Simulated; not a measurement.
Problem. These are the eigenvalues of the occupied orbitals of an atom or ion with whole-number occupations (eV). Calculated with a radial shooting solver on a logarithmic mesh with Libxc functionals: scalar-relativistic Kohn-Sham, PBEsol, spin-unpolarised, spherical densities, finite nucleus; Fermi nuclear charge, rms radius of each element as measured or else 0.836 A^(1/3) + 0.57 fm.

1s: -132064.7
2s: -25248.33
2p: -20586.55
3s: -6519.093
3p: -5240.681
3d: -4217.515
4s: -1746.924
4p: -1330.002
4d: -940.7713
4f: -539.6994
5s: -433.6904
5p: -300.8694
5d: -169.1158
6s: -96.7270
6p: -62.6444
5f: -47.7854
7p: -21.1491

Which element is it, and in what charge state? The configuration may be excited.

Solution. Z = 97, berkelium, charge +3: Bk3+ in [Rn] 5f6 7p2. The list shows which subshells hold electrons but not how many an open one holds; the 1s level, -4853.3 hartree, gives Z - s = 98.5 by -(Z - s)^2/2, which with screening and relativity narrows Z to a few neighbours, and the depths of the outer levels then fix element, charge and occupations together.

Run time: the calculation behind this took 0.19 s on one thread (processor not recorded).
